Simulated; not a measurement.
A set of 12 reactions (ligand exchange), with CCSD(T)/CBS values in kJ/mol:

```csv
reaction,ΔE
`[SiH3][CH2][SnH3]` + `[AlH2][SH]` → `[AlH2][S][SnH3]` + `C[SiH3]`,-79.9
`F[SiH2]C[SiH2]Cl` + `CN[SiH2]O` → `CN([SiH2]O)[SiH2]F` + `C[SiH2]Cl`,-72.1
`C[N](C)[Ga]([OH])[N](C)C` + H₂S → `C[N](C)[Ga]([OH])[SH]` + `CNC`,-60.8
`C[N]([SiH3])[ZnH]` + `N=C(O)O` → `OC(O)=[N][ZnH]` + `CN[SiH3]`,-5.1
`O[SiH2][S][GeH3]` + `N=C1O[SiH2]1` → `[GeH3]/[N]=C1\O[SiH2]1` + `O[SiH2]S`,35.0
`[SiH3][SiH2]S[SiH3]` + `OC(O)=S` → `OC(=S)O[SiH3]` + `[SiH3][SiH2]S`,-31.6
`F[SiH2]C[SiH2]Cl` + `OC(O)F` → `OC(F)O[SiH2]F` + `C[SiH2]Cl`,-101.1
`NB(F)O[SiH3]` + HCl → `NB(Cl)O[SiH3]` + H–F,50.9
`C[SiH2]O[SiH2]F` + H–F → `C[SiH2]F` + `O[SiH2]F`,-22.8
`[CH3][Al]([SiH3])[SH]` + H–F → `[F][Al]([SiH3])[SH]` + CH₄,-188.1
`[CH3][Al]([SiH3])[SH]` + H–F → `[CH3][Al]([F])[SH]` + SiH₄,-180.1
`CC[O][GaH][F]` + `CSS` → `CS[S][GaH][F]` + `CCO`,-22.1
```

Gas-phase electronic energies from the program, PBE0-D4/def2-TZVP geometries. CCSD(T)/CBS is the MP2 limit (def2-TZVPP, def2-QZVPP) plus CCSD(T) − MP2 in def2-TZVPP, frozen cores. This one scheme is used for every species. Functionals use def2-TZVPP. B3LYP here is the variant with VWN-RPA as its local correlation; programs differ in this. def2 core potentials past Kr. For Ga, Ge, Sn outer-core shells are correlated without core-valence functions, which leaves a few kJ/mol of doubt a bond. Scalar relativity is left out up to krypton. One conformer a species, not always the lowest.

Task: Give the mean, mean absolute and largest difference (level minus CCSD(T)/CBS, kJ/mol) for: PBE-D4, B3LYP-D4, ωB97X-V, ωB97M-V, B2PLYP, r2SCAN, PBE0, B3LYP, HF/def2-TZVPP, MP2/def2-TZVPP, SCS-MP2/def2-TZVPP, MP2/def2-QZVPP, SCS-MP2/def2-QZVPP, HF/CBS(def2). (An estimate is asked.)

Result: the program gave:
```tsv
level	mean	mean absolute	largest
PBE-D4	2.9	7.2	19.5
B3LYP-D4	-2.0	3.1	-6.7
ωB97X-V	-1.0	2.9	-5.8
ωB97M-V	-1.3	2.8	-8.4
B2PLYP	-3.8	6.0	-12.3
r2SCAN	-2.1	4.8	-10.4
PBE0	0.8	7.0	-14.2
B3LYP	-4.5	7.7	-12.9
HF/def2-TZVPP	-8.0	12.7	-26.0
MP2/def2-TZVPP	-1.1	2.6	-7.5
SCS-MP2/def2-TZVPP	-2.2	4.8	-12.6
MP2/def2-QZVPP	-1.6	2.3	-8.2
SCS-MP2/def2-QZVPP	-2.7	3.8	-13.3
HF/CBS(def2)	-8.4	13.4	-29.1
```

The largest T1 diagnostic in the set is 0.017, for `N=C1O[SiH2]1` (customary mark 0.02).

CCSD(T)/CBS is a level of theory with its own doubt, and the functionals carry their triple-zeta basis error, so these figures describe this set and don't rank the functionals.

Wall-clock times of runs on species here (2 to 21 atoms): PBE-D4/def2-TZVPP single point (42 runs), 0.2 to 5.5 s each on 2 to 4 threads, plus one NVIDIA H100 GPU for 3 of the runs; wB97X-V/def2-TZVPP single point (42 runs), 0.4 to 15 s each on 2 to 4 threads, plus one NVIDIA H100 GPU for 3 of the runs; PBE0-D4/def2-TZVP relaxation (42 runs), 0.6 s to 4 min each on 2 to 4 threads, plus one NVIDIA H100 GPU for 3 of the runs; PBE0-D4/def2-TZVP vibrational analysis (38 runs), 1.2 s to 4.7 min each on 2 to 4 threads, plus one NVIDIA H100 GPU for one of the runs. They ran on various AMD EPYC, Arm Neoverse and Intel Xeon processors (where recorded). Some hosts and some GPUs were shared with other jobs. The program was a development build.
